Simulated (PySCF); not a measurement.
**Relaxation of quintet EsSI**

Method: UPBE0 in PySCF with Es Stuttgart RSC 1997 with ECP60, S def2-SVP, I def2-SVP with ECP28; scalar-relativistic core potentials, no spin–orbit coupling; density-fitted integrals. A (50,194) grid was used.

A hand-made bent start, of Cs symmetry, held to at least that symmetry:

```xyz
3
charge 0 multiplicity 5, angstrom
Es   -0.6047    0.0000   -0.6323
S    -2.5215    0.0000    0.7099
I     1.8364    0.0000    1.0770
```

Optimiser trace:
| step | E − E(last) (kJ/mol) | largest gradient (Eh/bohr) |
| --- | --- | --- |
| 0 | 9.59 | 0.02311 |
| 1 | 1.48 | 0.00726 |
| 2 | 0.03 | 0.00139 |
| 3 | 0.00 | 0.00018 |
| 4 | 0.00 | 0.00010 |

It ends at Cs with Es–I 2.841 Å, Es–S 2.302 Å; I–Es–S 115.1°. No frequency check is given, so it may be a saddle point. Other isomers or separated fragments may lie lower.

Final geometry:
```xyz
3
charge 0 multiplicity 5, angstrom
Es   -0.5685    0.0000   -0.5369
S    -2.5285    0.0000    0.6699
I     1.8072    0.0000    1.0217
```

Open d and f shells are described by one determinant, and the ground state may have another occupation or spin. The pruned grid is coarse for the open f shell: energies are uncertain by about 2 kJ/mol and soft modes are noisy. No spin–orbit coupling is included, which matters more the heavier the element.

The relaxation took roughly 7 core-minutes on a shared host.
